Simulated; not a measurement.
Correlation energies from several functionals, in hartree. Species: Mg [Ne] 3s2; La3+ [Xe]; Zn2+ [Ar] 3d10; Se4+ [Ar] 3d10 4s2. Method: non-relativistic Kohn-Sham, LDA (Slater exchange, Perdew-Wang correlation), spin-polarised, spherical densities, point nucleus; computed with a radial shooting solver on a logarithmic mesh with Libxc functionals. Every spin shell is full or empty, so the densities are truly spherical. Functionals are evaluated on that one density, not self-consistently.

functional        Mg     La3+     Zn2+     Se4+
PW92        -0.88730  -5.3511  -2.5723  -2.8616
VWN5        -0.89142  -5.3739  -2.5847  -2.8749
PZ          -0.88472  -5.3519  -2.5679  -2.8588
Chachiyo    -0.87014  -5.2845  -2.5336  -2.8219
PBE         -0.40822  -3.0004  -1.3584  -1.4938
PW91        -0.44786  -3.2433  -1.4757  -1.6296
revTPSS     -0.42624  -3.0349  -1.3812  -1.5185
Tao-Mo      -0.36802  -2.9043  -1.2959  -1.4299

Timing: 4 timed runs behind this took 0.18 to 0.25 s of wall time each, on one thread (processor not recorded).
